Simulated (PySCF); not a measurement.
Match the calculated data to a structure.

All candidates are C6H9FO.

| technique | computed result |
| --- | --- |
| 1H NMR | chemical shifts (computed TMS as zero) by class: 5.41 (2 H), 2.12 (2 H), 1.48 (2 H), 1.12 (3 H) ppm [GIAO PBE0/pcSseg-1] |
| 13C NMR | chemical shifts (computed TMS as zero) by class: 204.1 (1 C), 83.5 (1 C), 33.8 (1 C), 30.7 (1 C), 28.9 (1 C), 16.6 (1 C) ppm [GIAO PBE0/pcSseg-1] |
| Rotational structure | rotational constants A, B, C: 2.300, 1.257, 0.882 GHz [GFN2-xTB] |
| Dipole | 2.22 D [PBE0/pcSseg-1] |
| NMR, other nuclei | isotropic shieldings of nuclei other than C and H, by class: -52 (1 O), 397 (1 F) ppm [GIAO PBE0/pcSseg-1] |

Electronic properties: PySCF, gas phase, density fitting. Levels stand in brackets. The structure is a single GFN2-xTB conformer in the gas phase; no vibrational or solvent corrections. NMR classes are plain means over equivalent atoms (diastereotopic ones count apart unless rotation or inversion swaps them), as if these changed places fast.

Question: Which candidate is it?
A. `C#C[C@](F)(CC)CO`
B. `CCCC(=C=O)CF`
C. `C[C@@H]1C=C(F)[C@@H](C)O1`
D. `FC[C@@H]1CC[C@@H]2O[C@H]12`

Answer: B. It is `CCCC(=C=O)CF`. Numbering: `[CH3:1][CH2:2][CH2:3][C:4](=[C:5]=[O:6])[CH2:7][F:8]`. Its formula, C6H9FO, gives 2 degrees of unsaturation: 0 rings and 2 π bonds in the structure found. 6 carbons fall into 6 classes; from least to most shielded: central carbon of a ketene [C5] (204.1 ppm), sp3 C–F carbon [C7] (83.5 ppm), outer carbon of cumulated double bonds [C4] (33.8 ppm), chain CH2 carbon [C3] (30.7 ppm), chain CH2 carbon [C2] (28.9 ppm), methyl carbon [C1] (16.6 ppm). Hydrogen classes from least to most shielded: 2 H on an sp3 C–F carbon, C7 (5.41 ppm), 2 H on a chain CH2 carbon, C3 (2.12 ppm), 2 H on a chain CH2 carbon, C2 (1.48 ppm), 3 H on a methyl carbon, C1 (1.12 ppm). The other shieldings belong to: -52 ppm, oxygen bonded to C [O6]; 397 ppm, alkyl fluorine [F8]. The optimised geometry has point group C1 and is an asymmetric top.

The others, at the same levels:
- `C#C[C@](F)(CC)CO` fails: its computed 13C shifts are 95.4 (1 C), 86.3 (1 C), 85.5 (1 C), 74.4 (1 C), 32.9 (1 C), 9.9 (1 C) ppm, 1H shifts are 4.44 (1 H), 3.68 (1 H), 2.64 (1 H), 2.16 (1 H), 1.31 (1 H), 1.30 (3 H), 1.20 (1 H) ppm and rotational constant A is 2.439 GHz (against 2.300 GHz).
- `C[C@@H]1C=C(F)[C@@H](C)O1` fails: its computed 13C shifts are 172.7 (1 C), 110.9 (1 C), 82.6 (1 C), 81.1 (1 C), 26.3 (1 C), 23.5 (1 C) ppm, 1H shifts are 5.21 (1 H), 5.15 (1 H), 5.01 (1 H), 1.33 (3 H), 1.26 (3 H) ppm and rotational constant A is 3.239 GHz (against 2.300 GHz).
- `FC[C@@H]1CC[C@@H]2O[C@H]12` fails: its computed 13C shifts are 86.1 (1 C), 55.3 (1 C), 54.3 (1 C), 45.5 (1 C), 30.3 (1 C), 22.4 (1 C) ppm, 1H shifts are 4.81 (1 H), 4.75 (1 H), 3.31 (1 H), 3.19 (1 H), 2.10 (1 H), 1.99 (1 H), 1.46 (1 H), 1.31 (1 H), 0.90 (1 H) ppm and rotational constant A is 4.176 GHz (against 2.300 GHz).

Each candidate is one conformer, not necessarily the lowest. The conformers computed, where there is a choice (atom-mapped SMILES and torsion angles):
- `[CH3:1][CH2:2][CH2:3][C:4](=[C:5]=[O:6])[CH2:7][F:8]`: C1–C2–C3–C4 -179°, C2–C3–C4–C5 102°, C3–C4–C7–F8 -77°
- `[CH:1]#[C:2][C@:3]([F:4])([CH2:5][CH3:6])[CH2:7][OH:8]`: C2–C3–C5–C6 61°, C2–C3–C7–O8 -178°, H–O8–C7–C3 56°

The conformers of `FC[C@@H]1CC[C@@H]2O[C@H]12` aren't listed.

Timing: 7 timed runs behind this (inputs of 17 atoms) needed 15 s to 1.7 min of wall time each (median 33 s), on one thread of various AMD EPYC and Arm Neoverse processors (where recorded). Some hosts were shared with other jobs, which can slow a run.
